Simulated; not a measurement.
Molecular dynamics of ClH₃Sn

input.yaml

```yaml
crystal:
  periodic: [false, false, false]
  atoms:
    - { symbol: Sn, position_ang: [0.157473, 0.077368, 0.078473] }
    - { symbol: H, position_ang: [0.416254, 0.978263, 1.351101] }
    - { symbol: H, position_ang: [1.701088, -0.098688, -0.919917] }
    - { symbol: Cl, position_ang: [-1.29811, 1.485568, -1.126134] }
    - { symbol: H, position_ang: [-0.802891, -1.386483, 0.627986] }
basis:
  gaussian: { orbitals: def2-SVP }
hamiltonian:
  xc: pbe
  dispersion: d4
md:
  timestep: 0.5
  n_steps: 166
  ensemble: nve_milne
  temperature: 500.0
  initial_velocities: maxwell_boltzmann
  seed: 257786
```

Run as:

```bash
$ dft run input.yaml --threads 1 --pin off --max-ram 2048MiB --backend cpu --events-out ev --progress --plain --runs-dir out
```

It goes on from the last frame of an earlier run, with new velocities.

Output, in part (step lines, the closing report, with atoms numbered from 0):

```
md step     0: t =     0.00 fs  T =   500.0 K  F+E_penalty+E_count = -18393.51858851 eV  E_kin = 0.193890 eV  conserved = -18393.32469851 eV  (23 SCF iters)
[... lines left out ...]
Total energy: -18393.66964871 eV, -675.9548919130 hartree
Atom 0 at     0.153236     0.087077     0.073759 Å, force     0.576462     0.240295     2.050827 eV/Å
Atom 1 at     0.725543     0.878875     1.683320 Å, force    -0.588685    -0.516361    -1.249691 eV/Å
Atom 2 at     1.558700    -0.322979    -0.752289 Å, force     0.451082    -0.050712    -0.511590 eV/Å
Atom 3 at    -1.286058     1.457727    -1.115228 Å, force    -0.343302     0.732873    -0.504003 eV/Å
Atom 4 at    -0.894672    -1.227049     0.299708 Å, force    -0.095557    -0.406095     0.214457 eV/Å
Dipole moment:     0.259317    -0.263804     0.144786 e Å
```

The steps, from the saved trajectory:

```
time (fs)  T (K)  potential energy less start (eV)  conserved less start (meV/atom)
      0.0    500                             0.000                             0.00
      2.5   1258                            -0.294                            -0.01
      5.0   1214                            -0.277                            -0.01
      7.5    549                            -0.019                            -0.02
     10.0    782                            -0.109                            -0.02
     12.5   1078                            -0.224                            -0.02
     15.0    733                            -0.090                            -0.01
     17.5    244                             0.099                            -0.02
     20.0    785                            -0.111                            -0.02
     22.5    954                            -0.176                            -0.02
     25.0    265                             0.091                            -0.02
     27.5    484                             0.006                            -0.02
     30.0   1004                            -0.196                            -0.01
     32.5    861                            -0.140                            -0.02
     35.0    400                             0.039                            -0.02
     37.5    821                            -0.125                            -0.02
     40.0   1335                            -0.324                            -0.01
     42.5    684                            -0.071                            -0.01
     45.0    464                             0.014                            -0.02
     47.5    952                            -0.175                            -0.02
     50.0    955                            -0.177                            -0.02
     52.5    486                             0.005                            -0.01
     55.0    492                             0.003                            -0.02
     57.5   1156                            -0.255                            -0.01
     60.0    805                            -0.118                            -0.02
     62.5    364                             0.053                            -0.02
     65.0    833                            -0.129                            -0.02
     67.5    974                            -0.184                            -0.01
     70.0    571                            -0.028                            -0.02
     72.5    442                             0.023                            -0.02
     75.0   1166                            -0.258                            -0.02
     77.5   1092                            -0.230                            -0.02
     80.0    455                             0.017                            -0.02
     82.5    790                            -0.112                            -0.01
```

All steps were run. The conserved energy stayed within 0.063 meV per atom of its start (net change -0.017 meV per atom), so the integration is sound. The kinetic energy rose, since the run started high on the potential surface and went downhill. A run of 0.083 ps of so small a system gives no equilibrium averages.

The same pairs are bonded in the first frame and the last. Pairs count as bonded within 1.25 times the sum of covalent radii (0.12 Å more for H–H).

Last frame:

```xyz
5
Properties=species:S:1:pos:R:3
Sn 0.153 0.087 0.074
H 0.726 0.879 1.683
H 1.559 -0.323 -0.752
Cl -1.286 1.458 -1.115
H -0.895 -1.227 0.300
```

Time of the run: 2.9 min on 1 thread of Arm Neoverse V2 (shared host), peak memory 0.097 GiB.
